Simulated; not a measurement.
`CBBN` + `O=CO` → `CBOC=O` + `BN`  (cleavage of the B–B bond)

Computed with an electronic-structure code on PBE0-D4/def2-TZVP structures; ΔE is electronic, products minus reactants. CCSD(T)/CBS is the MP2 limit (def2-TZVPP, def2-QZVPP) plus CCSD(T) − MP2 in def2-TZVPP, frozen cores. This one scheme is used for every species. DFT in def2-TZVPP. B3LYP here is the variant with VWN-RPA as its local correlation; programs differ in this. HSE06 is defined as in plane-wave codes. Each species was taken in one conformer, which may not be the lowest.

`CBBN`:

Z-matrix (Å, degrees):
```
C
B 1 1.563
H 1 1.094 2 113.6
H 1 1.103 2 104.6 3 -113.8
H 1 1.092 2 116.1 3 128.9
B 2 1.676 1 124.6 3 -149.5
H 2 1.207 1 115.9 3 37.2
N 6 1.393 2 126.8 1 94.1
H 6 1.209 2 117.6 1 -85.9
H 8 1.006 6 123.0 2 179.6
H 8 1.006 6 124.0 2 0.3
```

`O=CO`:

```xyz
5

O    -1.225   -0.100    0.523
C    -0.329    0.062   -0.250
O     0.969   -0.027    0.049
H    -0.449    0.308   -1.314
H     1.033   -0.244    0.992
```

`CBOC=O`:

Cartesian coordinates in Å:
```
C 0.314 -0.731 -1.503
B -0.096 0.236 -0.362
O 0.255 -0.093 0.934
C -0.218 0.572 2.014
O -1.255 1.149 2.068
H -0.587 -1.062 -2.033
H 0.866 -1.610 -1.168
H 0.906 -0.200 -2.256
H -0.670 1.269 -0.546
H 0.485 0.469 2.853
```

`BN`:

```xyz
6

B     0.064   -0.173    0.657
N    -0.065    0.178   -0.676
H     1.150   -0.437    1.085
H    -0.914   -0.203    1.347
H    -0.946    0.412   -1.102
H     0.712    0.224   -1.312
```

```tsv
level	ΔE (kcal/mol)	difference from CCSD(T)/CBS
LDA (SPW92)	-31.1	2.5
PBE-D4	-29.8	3.8
B97M-V	-31.8	1.8
r2SCANh-D4	-32.5	1.1
r2SCAN0-D4	-32.8	0.8
HSE06-D4	-30.8	2.8
PBE	-29.8	3.8
revPBE	-29.1	4.5
B3LYP	-33.4	0.2
BHLYP	-34.9	-1.3
LC-ωPBE	-31.6	2.0
RPA@PBE/def2-TZVPP	-34.2	-0.6
MP2/def2-TZVPP	-34.9	-1.3
CCSD(T)/def2-TZVPP	-34.0	-0.4
MP2/def2-QZVPP	-34.7	-1.1
MP2/CBS(def2)	-34.4	-0.8
CCSD(T)/CBS	-33.6	0
```

Largest T1 diagnostic among the species: 0.016.

From BLYP to BHLYP (50 % exact exchange), in def2-TZVPP and without D4, ΔE moves by −2.3 kcal/mol. In def2-TZVPP, CCSD(T) changes the Hartree–Fock value by +2.4 kcal/mol (the triples alone add +0.0 kcal/mol) and MP2 changes it by +1.6 kcal/mol. Leaving LDA and LC-ωPBE aside and taking each functional with its dispersion term where it has one, the values, not all of them listed here, spread over 5.3 kcal/mol, from BHLYP-D4 to revPBE-D4. LDA lies −1.3 kcal/mol from PBE without D4.

CCSD(T)/CBS has its own doubt, a few kJ/mol and more with outer-core shells, so smaller differences from it don't rank the levels.

Wall times of runs on species here (5 to 11 atoms): HSE06-D4/def2-TZVPP single point, 0.65 s; PBE0-D4/def2-TZVPP single point (4 runs), 0.65 to 2.9 s each; LC-wPBE/def2-TZVPP single point (3 runs), 1.6 to 2.9 s each; B97M-V/def2-TZVPP single point (4 runs), 1.8 to 11 s each; MP2/def2-QZVPP single point (2 runs), 20 to 25 s each; CCSD(T)/def2-QZVPP single point (2 runs), 18 s to 8 min each. They ran on 2 threads of various AMD EPYC, Arm Neoverse and Intel Xeon processors (where recorded). Some hosts were shared, and the program was a development build.
